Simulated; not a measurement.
Re II, 74 electrons, occupied as [Xe] 4f14 5d5 6s1 (the NIST ground configuration). Calculated with a radial shooting solver on a logarithmic mesh with Libxc functionals: Dirac Kohn-Sham, BLYP, spin-unpolarised, spherical densities, point nucleus; open shells are shared between the two j in proportion to 2j + 1.

Radial electron density D(r) = 4 pi r^2 rho(r):

```
   r/bohr * D(r) (the largest magnitude, 138, reaches the edge; | marks zero)
 0.002242 |          *
  0.00261 |            *
 0.003038 |               *
 0.003537 |                  *
 0.004117 |                     *
 0.004793 |                         *
  0.00558 |                             *
 0.006496 |                                 *
 0.007562 |                                    *
 0.008804 |                                       *
  0.01025 |                                         *
  0.01184 |                                          *
  0.01378 |                                         *
  0.01604 |                                        *
  0.01867 |                                       *
  0.02174 |                                     *
  0.02531 |                                     *
  0.02946 |                                       *
   0.0343 |                                          *
  0.03993 |                                               *
  0.04649 |                                                    *
  0.05412 |                                                      *
    0.063 |                                                     *
  0.07335 |                                                 *
  0.08471 |                                            *
  0.09861 |                                          *
   0.1148 |                                           *
   0.1336 |                                                *
   0.1556 |                                                  *
   0.1811 |                                              *
   0.2109 |                                      *
   0.2455 |                             *
   0.2858 |                         *
   0.3327 |                           *
   0.3873 |                              *
   0.4509 |                             *
   0.5249 |                        *
   0.6062 |                 *
   0.7057 |            *
   0.8215 |        *
   0.9564 |      *
    1.113 |     *
    1.296 |    *
    1.509 |  *
    1.757 | *
    2.045 |*
    2.381 |*
    2.772 |*
    3.227 *
    3.726 *
    4.338 *
     5.05 *
    5.879 *
    6.844 *
    7.968 *
```

D(r) has 4 maxima, at r = 0.0123, 0.0554, 0.154, 0.410 bohr, and minima at 0.0239, 0.100, 0.288 bohr, inside which lie 2.02, 11.14, 29.87 electrons.

Cost: the calculation behind this took 0.18 s of wall time on one thread of Arm Neoverse V2. The host was shared, so the time is rough.
